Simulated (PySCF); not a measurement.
Computed with delta-SCF UKS SCAN, pcX-2 on the ionised atom, pcseg-1 elsewhere, spin-free X2C in PySCF. Geometries: PBE0-D3(BJ)/def2-SVP; isolated species, one conformer each. Values against the vacuum level.

**Question.** Rank by computed C 1s binding energy, lowest first.
A. C2 in `[O:1]=[CH:2][c:3]1[cH:4][n:5]([GeH3:6])[n:7][n:8]1`
B. C5 in `[CH2:1]=[C:2]1[CH2:3][CH2:4][C@@:5]1([CH3:6])[O:7][CH3:8]`
C. C3 in `[CH3:1][CH2:2][CH2:3][O:4][C:5](=[O:6])[C@H:7]([CH3:8])[OH:9]`

**Answer.** B (291.70 eV), C (292.52 eV), A (293.31 eV).

From the lowest up, the atoms are bonded to: O and 3 C (291.70); O, C and 2 H (292.52); O (double bond), C and H (293.31).

**Question.** Order these sites by rising O 1s binding energy.
A. O4 in `[CH3:1][CH2:2][CH2:3][O:4][C:5](=[O:6])[C@H:7]([CH3:8])[OH:9]`
B. Oxygen in `O=CC1=C[N]([GeH3])N=N1`
C. Oxygen in `C=C1CC[C@@]1(C)OC`

**Answer.** B (537.51 eV), C (537.91 eV), A (539.61 eV).

From the lowest up, the atoms are bonded to: C (double bond) (537.51); 2 C (537.91); 2 C (539.61).

Timing: 3 timed runs behind this (inputs of 13 to 21 atoms) took 1.8 to 4.7 min of wall time each, on one thread of Arm Neoverse N1 or Arm Neoverse V1 (where recorded). Some hosts were shared with other jobs.
